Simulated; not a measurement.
Species: Lr LXVII. Configuration: [Ar] 3d10 4s2 4p5 4d1 4f1 (not the ground configuration).

Method: Dirac Kohn-Sham, LDA (Slater exchange, VWN5 correlation), spin-unpolarised, spherical densities, point nucleus; open shells fill j = l - 1/2 first; computed with a radial shooting solver on a logarithmic mesh with Libxc functionals.

Energy parts (hartree):
part                       energy
total                 -33964.8839
kinetic                46330.3577
electron-nucleus      -85501.7637
Hartree                 5611.5148
exchange-correlation    -404.9927

Orbitals (lengths in bohr, moments of r in powers of bohr; <r^-3> diverges for s and p1/2; r(max) is where P^2 peaks; r(90%) holds 90 % of the orbital's charge):
| orbital | occ. | eigenvalue (hartree) | r(90%) | r(max) | <r> | <r^-3> |
|---|---|---|---|---|---|---|
| 1s1/2 | 2 | -5802.430 | 0.0214 | 0.006456 | 0.01139 | - |
| 2s1/2 | 2 | -1255.263 | 0.0750 | 0.04032 | 0.04686 | - |
| 2p1/2 | 2 | -1219.323 | 0.0642 | 0.02768 | 0.03727 | - |
| 2p3/2 | 4 | -967.4234 | 0.0799 | 0.03818 | 0.04910 | 53830 |
| 3s1/2 | 2 | -433.4154 | 0.180 | 0.1142 | 0.1216 | - |
| 3p1/2 | 2 | -417.7903 | 0.172 | 0.1048 | 0.1133 | - |
| 3p3/2 | 4 | -356.0828 | 0.199 | 0.1248 | 0.1334 | 14620 |
| 3d3/2 | 4 | -333.6981 | 0.177 | 0.09478 | 0.1140 | 2636 |
| 3d5/2 | 6 | -321.9836 | 0.184 | 0.09985 | 0.1196 | 1886 |
| 4s1/2 | 2 | -206.6429 | 0.347 | 0.2423 | 0.2443 | - |
| 4p1/2 | 2 | -199.6438 | 0.344 | 0.2363 | 0.2390 | - |
| 4p3/2 | 3 | -178.5090 | 0.383 | 0.2676 | 0.2680 | 5267 |
| 4d3/2 | 1 | -168.5783 | 0.371 | 0.2501 | 0.2542 | 960.4 |
| 4d5/2 | 0 | -164.4936 | 0.381 | 0.2580 | 0.2617 | 673.6 |
| 4f5/2 | 1 | -153.2063 | 0.344 | 0.2045 | 0.2337 | 192.5 |
| 4f7/2 | 0 | -151.8575 | 0.348 | 0.2077 | 0.2371 | 178.3 |

The highest occupied level is 4f5/2 at -4169.0 eV. The configuration is held as typed, so some empty levels lie below it. Summed over all electrons, <r^2> = 0.9742 bohr^2, which gives a Langevin (diamagnetic) susceptibility term of -0.772 x 10^-6 cm^3/mol. The density falls to 0.001 e/bohr^3 at r = 0.71 bohr.

Timing: the calculation behind this took 0.11 s (wall time) on one thread (processor not recorded).
